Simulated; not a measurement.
Ideal-gas functions of C₃H₄IIn (`C#[C][In]([CH3])[I]`) at 400 K and 1 bar, from a frequency run at PBE0-D4/def2-TZVP.

Molar mass 281.79 g/mol, point group C1 (symmetry number 1), electronic degeneracy 1, moments of inertia 209.374, 659.978, 866.188 u Å². Harmonic wavenumbers (cm⁻¹, unscaled): 27, 60, 87, 92, 196, 200, 243, 432, 526, 706, 711, 735, 749, 1199, 1445, 1449, 2125, 3068, 3160, 3180, 3458.

Use S(trans) = R[1.5 ln M + 2.5 ln T − 1.1517]; rotational temperatures θ = 24.2544 K / I; S(rot) = R[ln(√π/σ · √(T³/θAθBθC)) + 1.5]; for each mode x = 1.438777 ν̃/T, S = R[x/(eˣ − 1) − ln(1 − e⁻ˣ)] and H = RT x/(eˣ − 1); 1 cm⁻¹ = 0.0119627 kJ/mol; R = 8.31446 J/(mol·K).

By hand: the entropy, in J/(mol·K).

Translation 185.3. Rotation: θ = 0.1158, 0.0368, 0.028 K, giving 129.5. Vibration, mode by mode: 27.71, 21.08, 18.01, 17.55, 11.39, 11.23, 9.69, 5.44, 4.15, 2.49, 2.46, 2.30, 2.21, 0.60, 0.29, 0.28, 0.03, 0.00, 0.00, 0.00, 0.00, in all 136.9. Electronic 0.0. Sum 451.7 J/(mol·K).

By hand: H − E and G − E in kJ/mol, counted from the electronic energy.

Zero-point energy ½ × 23848 × 0.0119627 = 142.6; thermal vibration 24.1; translation, rotation and pV give 4 RT = 13.3. H − E = 180.0 kJ/mol, and G − E = 180.0 − 400 × 451.7/1000 = -0.7 kJ/mol.

Vibration gives 30 % of the entropy, 84.3 J/(mol·K) of it from the modes under 150 cm⁻¹: soft modes count most, and the harmonic formula is weakest for them. The sum counts one conformer and one mirror image; others add a mixing term.

Wall times of runs on this molecule (9 atoms): PBE0-D4/def2-TZVP relaxation, 1.7 min; PBE0-D4/def2-TZVP vibrational analysis, 2.9 min. They ran on 4 threads of Arm Neoverse V2. The hosts were shared, and the program was a development build.
